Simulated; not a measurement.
Reactions of `C#COC`.

Gas-phase electronic energies from the program, PBE0-D4/def2-TZVP geometries. CCSD(T)/CBS adds triple-zeta CCSD(T) − MP2 to the extrapolated MP2 energy (def2 sets, frozen cores). Small cases extrapolate CCSD(T) itself. DFT in def2-TZVPP. Open shells (•) are unrestricted, without spin–orbit coupling. Spin–orbit coupling would lower the free atoms: a little for C, O. Bonds to Zn are less sure, by a few kJ/mol each and by 10 to 20 or more in all where they break to atoms, as the def2 sets lack core-valence functions. Scalar relativity is left out up to krypton. Each species was taken in one conformer, which may not be the lowest.

```tsv
reaction	CCSD(T)/CBS(def2) (kJ/mol)
`C#COC` → `C=C=CO`	-77
`C#COC` → `C#CCO`	?
`C#COC` + `SS` → `C#CSS` + CH₃OH	-51
`C#COC` → 3 C• + 4 H• + O•	3271
`C#COC` → `[CH3]`• + `C#C[O]`•	238
`C#COC` → `CC1=CO1`	?
`C#COC` + `BS` → `BSC#C` + CH₃OH	-4
`C#COC` → `OC1C=C1`	?
`C#COC` → `C#CO` + `[CH2]` (triplet)	393
`C#COC` + `C[S][Zn][SH]` → `C[S][Zn][S]C` + `C#CO`	-15
```

Question: Fill in the missing values. (Best estimate.)

Answer: the program gave: `C#COC` → `C#CCO`: -64.7 kJ/mol; `C#COC` → `CC1=CO1`: +101.6 kJ/mol; `C#COC` → `OC1C=C1`: -6.8 kJ/mol.

Largest T1 diagnostic: 0.029, for `CC1=CO1`, so its coupled-cluster energy is less sure.

Extrapolated directly: `C#COC` → `C#CCO`; `C#COC` → 3 C• + 4 H• + O•; `C#COC` → `[CH3]`• + `C#C[O]`•; `C#COC` → `C#CO` + `[CH2]` (triplet).

Wall-clock times of runs on species here: PBE0-D4/def2-TZVP vibrational analysis (15 runs), 1.9 s to 1.9 min each. They ran on 2 to 4 threads of various AMD EPYC, Arm Neoverse and Intel Xeon processors (where recorded), plus one NVIDIA H100 GPU for one of the runs. Some shared hosts and GPUs; development build.
